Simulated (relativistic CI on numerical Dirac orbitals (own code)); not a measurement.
# Energy levels of Pu XXXVI

These numbers are calculated, not measured: Dirac-Coulomb-Breit CI, KLI orbitals optimised for each configuration, model QED, unscaled Slater integrals (own radial code, finite nucleus).

Configuration list (outside the closed core [Ar] 3d10): 4s2 4p6 4d10 4f13, 4s2 4p6 4d10 4f12 5s, 4s2 4p6 4d9 4f14, 4s2 4p6 4d10 4f11 5s2, 4s2 4p6 4d10 4f12 5p, 4s2 4p6 4d10 4f11 5s 5p, 4s2 4p5 4d10 4f14, 4s2 4p6 4d10 4f12 5d, 4s2 4p6 4d10 4f11 5p2, 4s2 4p6 4d10 4f11 5s 5d, 4s2 4p6 4d9 4f12 5s2, 4s 4p6 4d10 4f14, 4s2 4p6 4d9 4f13 5p, 4s2 4p6 4d8 4f14 5s, 4s2 4p6 4d10 4f12 6s, 4s2 4p6 4d10 4f12 5g. Levels of other configurations are missing.

The lowest level is 4s2 4p6 4d10 4f13 2F°_7/2, with 100 % of that term; Hund's rules for 4s2 4p6 4d10 4f13 give 2F° with J = 7/2, in agreement.

```tsv
No.	Configuration	Term	J	E (10³ cm⁻¹)	%	Landé g	jj configuration (%)
1	4s2 4p6 4d10 4f13	2F°	7/2	0.0	100	1.138	4f7/2^7 (100)
2	4s2 4p6 4d10 4f13	2F°	5/2	106.4	100	0.851	4f5/2^5 4f7/2^8 (100)
3	4f12(3H) 5s	4H	13/2	1584.0	96	1.219	4f7/2^6 5s (97)
4	4f12(3H) 5s	2H	11/2	1597.2	60	1.092	4f7/2^6 5s (96)
5	4f12(3F) 5s	4F	9/2	1599.9	63	1.241	4f7/2^6 5s (100)
6	4f12(1G) 5s	2G	7/2	1608.1	38	1.033	4f7/2^6 5s (99)
7	4f12(1D) 5s	2D	5/2	1648.9	51	1.239	4f7/2^6 5s (96)
8	4f12(1D) 5s	2D	3/2	1650.0	52	0.794	4f7/2^6 5s (93)
9	4f12(3H) 5s	4H	9/2	1691.1	76	0.968	4f5/2^5 4f7/2^7 5s (99)
10	4f12(3H) 5s	4H	11/2	1691.8	64	1.112	4f5/2^5 4f7/2^7 5s (99)
11	4f12(3F) 5s	4F	7/2	1704.0	61	1.058	4f5/2^5 4f7/2^7 5s (99)
12	4f12(1G) 5s	2G	9/2	1708.6	38	1.107	4f5/2^5 4f7/2^7 5s (100)
13	4f12(3F) 5s	4F	5/2	1713.0	64	0.978	4f5/2^5 4f7/2^7 5s (98)
14	4f12(3F) 5s	2F	7/2	1715.2	57	1.065	4f5/2^5 4f7/2^7 5s (98)
15	4f12(3P) 5s	4P	1/2	1722.6	54	2.175	4f7/2^6 5s (92)
16	4f12(3P) 5s	4P	5/2	1752.5	55	1.284	4f5/2^5 4f7/2^7 5s (94)
17	4f12(3F) 5s	4F	3/2	1755.0	41	1.054	4f5/2^5 4f7/2^7 5s (86)
18	4f12(1I) 5s	2I	13/2	1767.5	96	1.078	4f5/2^5 4f7/2^7 5s (97)
19	4f12(1I) 5s	2I	11/2	1768.2	95	0.926	4f5/2^5 4f7/2^7 5s (97)
20	4f12(3P) 5s	4P	3/2	1780.4	67	1.567	4f5/2^5 4f7/2^7 5s (98)
21	4f12(3P) 5s	2P	1/2	1790.4	73	1.189	4f5/2^5 4f7/2^7 5s (98)
22	4f12(3H) 5s	4H	7/2	1802.6	63	0.757	4f5/2^4 4f7/2^8 5s (98)
23	4f12(3H) 5s	2H	9/2	1810.7	48	0.985	4f5/2^4 4f7/2^8 5s (99)
24	4f12(1D) 5s	2D	5/2	1850.7	47	1.164	4f5/2^4 4f7/2^8 5s (95)
25	4f12(1D) 5s	2D	3/2	1850.7	47	0.829	4f5/2^4 4f7/2^8 5s (90)
26	4f12(1S) 5s	2S	1/2	1952.9	67	1.959	4f5/2^4 4f7/2^8 5s (94)
27	4f12(3H) 5p	4G°	11/2	2182.4	59	1.195	4f7/2^6 5p1/2 (97)
28	4f12(3H) 5p	2I°	13/2	2189.1	44	1.114	4f7/2^6 5p1/2 (97)
29	4f12(1G) 5p	2F°	7/2	2198.0	32	1.191	4f7/2^6 5p1/2 (100)
30	4f12(3F) 5p	2G°	9/2	2202.5	35	1.085	4f7/2^6 5p1/2 (100)
31	4f12(1D) 5p	2D°	3/2	2246.3	39	1.083	4f7/2^6 5p1/2 (96)
32	4f12(1D) 5p	2F°	5/2	2248.6	46	0.951	4f7/2^6 5p1/2 (96)
33	4f12(3H) 5p	4I°	11/2	2287.5	53	0.992	4f5/2^5 4f7/2^7 5p1/2 (100)
34	4f12(3H) 5p	4G°	9/2	2289.9	33	1.045	4f5/2^5 4f7/2^7 5p1/2 (100)
35	4f12(3F) 5p	4G°	7/2	2302.2	31	1.027	4f5/2^5 4f7/2^7 5p1/2 (99)
36	4f12(1G) 5p	2H°	9/2	2307.3	33	1.003	4f5/2^5 4f7/2^7 5p1/2 (99)
37	4f12(3F) 5p	4F°	5/2	2309.2	40	1.123	4f5/2^5 4f7/2^7 5p1/2 (100)
38	4f12(3F) 5p	2F°	7/2	2315.8	31	1.061	4f5/2^5 4f7/2^7 5p1/2 (100)
39	4f12(1S) 5p	2P°	1/2	2324.4	47	0.663	4f7/2^6 5p1/2 (93)
40	4f12(3P) 5p	4P°	3/2	2350.3	27	1.209	4f5/2^5 4f7/2^7 5p1/2 (91)
41	4f12(3F) 5p	4G°	5/2	2355.5	28	1.055	4f5/2^5 4f7/2^7 5p1/2 (89)
42	4f12(1I) 5p	2K°	13/2	2362.8	71	0.972	4f5/2^5 4f7/2^7 5p1/2 (97)
43	4f12(1I) 5p	2H°	11/2	2368.6	63	1.035	4f5/2^5 4f7/2^7 5p1/2 (97)
44	4f12(3P) 5p	4P°	1/2	2376.1	53	1.801	4f5/2^5 4f7/2^7 5p1/2 (100)
45	4f12(3P) 5p	4D°	3/2	2388.0	48	1.246	4f5/2^5 4f7/2^7 5p1/2 (99)
46	4f12(3H) 5p	4I°	9/2	2399.6	48	0.847	4f5/2^4 4f7/2^8 5p1/2 (99)
47	4f12(3H) 5p	2G°	7/2	2416.1	41	0.896	4f5/2^4 4f7/2^8 5p1/2 (99)
48	4f12(1D) 5p	2F°	5/2	2448.8	44	0.931	4f5/2^4 4f7/2^8 5p1/2 (93)
49	4f12(1D) 5p	2D°	3/2	2457.2	39	1.036	4f5/2^4 4f7/2^8 5p1/2 (94)
50	4f12(1S) 5p	2P°	1/2	2559.8	75	0.661	4f5/2^4 4f7/2^8 5p1/2 (93)
51	4f12(3H) 5p	4I°	15/2	2899.2	95	1.189	4f7/2^6 5p3/2 (97)
52	4f12(3F) 5p	4G°	11/2	2911.2	47	1.170	4f7/2^6 5p3/2 (98)
53	4f12(3H) 5p	2G°	9/2	2911.6	62	1.119	4f7/2^6 5p3/2 (97)
54	4f12(3H) 5p	4H°	13/2	2924.8	67	1.174	4f7/2^6 5p3/2 (97)
55	4f12(1G) 5p	2G°	9/2	2925.1	45	1.172	4f7/2^6 5p3/2 (100)
56	4f12(3F) 5p	2F°	7/2	2928.6	48	1.147	4f7/2^6 5p3/2 (99)
57	4f12(1G) 5p	2F°	5/2	2932.7	42	1.021	4f7/2^6 5p3/2 (99)
58	4f12(3F) 5p	4G°	11/2	2936.9	46	1.165	4f7/2^6 5p3/2 (98)
59	4f12(1D) 5p	2D°	5/2	2966.0	48	1.145	4f7/2^6 5p3/2 (96)
60	4f12(1D) 5p	2P°	3/2	2974.5	41	1.113	4f7/2^6 5p3/2 (93)
61	4f12(1D) 5p	2F°	7/2	2984.8	50	1.149	4f7/2^6 5p3/2 (93)
62	4f12(1D) 5p	2P°	1/2	2991.8	56	0.649	4f7/2^6 5p3/2 (93)
63	4f12(3H) 5p	4G°	7/2	3003.2	57	1.000	4f5/2^5 4f7/2^7 5p3/2 (98)
64	4f12(3H) 5p	4I°	13/2	3005.7	69	1.098	4f5/2^5 4f7/2^7 5p3/2 (100)
65	4s2 4p6 4d9 4f14	2D	5/2	3012.7	100	1.194	4d5/2^5 (100)
66	4f12(3H) 5p	4G°	9/2	3013.3	40	1.057	4f5/2^5 4f7/2^7 5p3/2 (98)
67	4f12(3H) 5p	4H°	11/2	3024.6	41	1.099	4f5/2^5 4f7/2^7 5p3/2 (99)
68	4f12(3H) 5p	2I°	11/2	3029.2	37	1.075	4f5/2^5 4f7/2^7 5p3/2 (99)
69	4f12(3H) 5p	4G°	5/2	3029.4	34	0.963	4f5/2^5 4f7/2^7 5p3/2 (94)
70	4f12(1G) 5p	2G°	7/2	3032.1	35	1.051	4f5/2^5 4f7/2^7 5p3/2 (97)
```

Energies count from the lowest computed level; ° marks odd parity. Percentages are summed over parent terms; the parents shown are those of the largest component, closed shells are left out there. Filled j subshells are mostly left out of the jj labels.

The mean weight of the leading LS term, summed over parents, in these 70 levels is 54 %, and that of the leading jj configuration (from the same eigenvectors) 97 %, so the LS labels are nominal.

At this charge energies of transitions that change n are usually good to better than 1 %, and those within a shell (Δn = 0) to a few per cent. Terms inside the open d or f shell come out too wide with unscaled integrals, by 10 to 20 % near the neutral atom and by less at high charge.

LS names give the leading component of a level, which can be under half, so a name can repeat, a term be missing and a line seem to break the LS rules.

The calculation behind this took 3 s of wall time on one thread (processor not recorded).
